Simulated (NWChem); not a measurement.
```csv
,SMILES,formula,geometry optimised at
A,[OH][Al]([OH])[SiH3],AlSiH5O2,PBE-D3(BJ)/def2-SVP
B,OB(O)C[SiH3],CH7BO2Si,PBE-D3(BJ)/def2-SVP
C,C#CC(=C)[SiH3],C4H6Si,B3LYP/6-31G* (spherical d)
D,[PbH][O]C,"CH4OPb, singlet",PBE0/def2-SVP
```

Rank by dipole moment, lowest first, as NWChem gives it at PBE/def2-SVP; def2 core potentials past Kr. Flexible species stand in one conformer each, which need not be the lowest.

C (0.44 D), D (1.32 D), B (2.42 D), A (2.85 D)
